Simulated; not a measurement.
The numbers below are computed, except where a source is named.
Problem. These are the eigenvalues of the occupied orbitals of an atom or ion with whole-number occupations (hartree). Level of theory: scalar-relativistic Kohn-Sham, PBE, spin-polarised, spherical densities, finite nucleus; Fermi nuclear charge, rms radius of each element as measured or else 0.836 A^(1/3) + 0.57 fm (a radial shooting solver on a logarithmic mesh with Libxc functionals).

orbital  eigenvalue
1s up     -3710.747
1s down   -3710.110
2s up     -882.2934
2s down   -881.2649
2p up     -794.2636
2p down   -793.0775

Which element is it, and in what charge state? The configuration may be excited. Open shells, if any, are filled with parallel spins first.

Solution. Z = 84, polonium, charge +75: Po75+ in [He] 2s2 2p5. The list shows which subshells hold electrons but not how many an open one holds; the 1s level, -3710.7 hartree, gives Z - s = 86.1 by -(Z - s)^2/2, which with screening and relativity narrows Z to a few neighbours, and the depths of the outer levels then fix element, charge and occupations together.

The calculation behind this took 0.09 s on one thread (processor not recorded).
